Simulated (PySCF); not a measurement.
An unknown is described by computed data only.

Formula: C5H10B2Cl2.

| Item | Value |
| --- | --- |
| 13C NMR | chemical shifts (computed TMS as zero) by class: 55.2 (1 C), 30.8 (1 C), 28.0 (1 C), 28.0 (1 C), 25.0 (1 C) ppm [GIAO B97-2/pcSseg-1] |
| Triplet | lowest triplet excitation (Tamm–Dancoff): 4.62 eV [TDA PBE0/def2-SVPD] |
| UV, first state | lowest singlet excitation: 5.14 eV (241 nm, f = 0.032) [TDDFT PBE0/def2-SVPD] |
| NMR, other nuclei | isotropic shieldings of nuclei other than C and H, by class: 20 (1 B), 42 (1 B), 681 (2 Cl) ppm [GIAO B97-2/pcSseg-1] |
| Dipole | 2.05 D [PBE0/def2-SVPD] |
| Valence photoelectron | vertical ionisation energy: 9.84 eV [ΔSCF PBE0/def2-SVPD] |
| Rotational structure | rotational constants A, B, C: 1.783, 0.765, 0.622 GHz [PBE0-D3(BJ)/def2-SVP] |

Gas-phase values; electronic properties from PySCF, density fitting. Levels stand in brackets. The structure is a single PBE0-D3(BJ)/def2-SVP conformer in the gas phase; no vibrational or solvent corrections. NMR values are class means; diastereotopic atoms form classes of their own.

Q: Give a SMILES that accounts for the data.

A: Numbering: `[Cl:1][B:2]([Cl:3])[C@@H:4]1[BH:5][CH2:6][CH2:7][CH2:8][CH2:9]1`. 5 carbons fall into 5 classes; from least to most shielded: ring sp3 carbon bound to boron [C4] (55.2 ppm), ring sp3 carbon bound to boron [C6] (30.8 ppm), ring CH2 carbon [C9] (28.0 ppm), ring CH2 carbon [C8] (28.0 ppm), ring CH2 carbon [C7] (25.0 ppm). The other shieldings belong to: 20 ppm, three-coordinate boron [B5]; 42 ppm, three-coordinate boron [B2]; 681 ppm, chlorine bonded to B [Cl1/Cl3]. S1 is mainly HOMO→LUMO (weight 0.95); the largest Löwdin shares of the orbital it empties are 0.16 on an sp3 carbon bound to boron, 0.15 on a three-coordinate boron, 0.15 on an sp3 carbon bound to boron and 0.08 on a ring CH2 carbon, of the orbital it fills 0.25 on a three-coordinate boron, 0.21 on a three-coordinate boron, 0.14 on an sp3 carbon bound to boron and 0.11 on a chlorine bonded to B. The optimised geometry has point group C1 and is an asymmetric top. Structure: `C1CB[C@H](CC1)B(Cl)Cl`. Computed isomers that give other values at the same levels: `ClB(Cl)[C@@H]1CBCCC1` (rotational constant A: 1.680 GHz; this holds for the one conformer computed). The assignments are read from this structure; whether some other isomer fits the data as well wasn't checked. The mirror image fits equally.

Wall times with 19 atoms in the input: B97-2/pcSseg-1 NMR shielding, 70 s; PBE0-D3(BJ)/def2-SVP geometry optimisation (2 runs), 3.1 to 3.4 min each; TDDFT PBE0/def2-SVPD, 16 min. They ran on one thread of Arm Neoverse N1 or Intel Xeon 6975P-C. This isn't a like-for-like benchmark. The hosts were shared, so the times are rough.
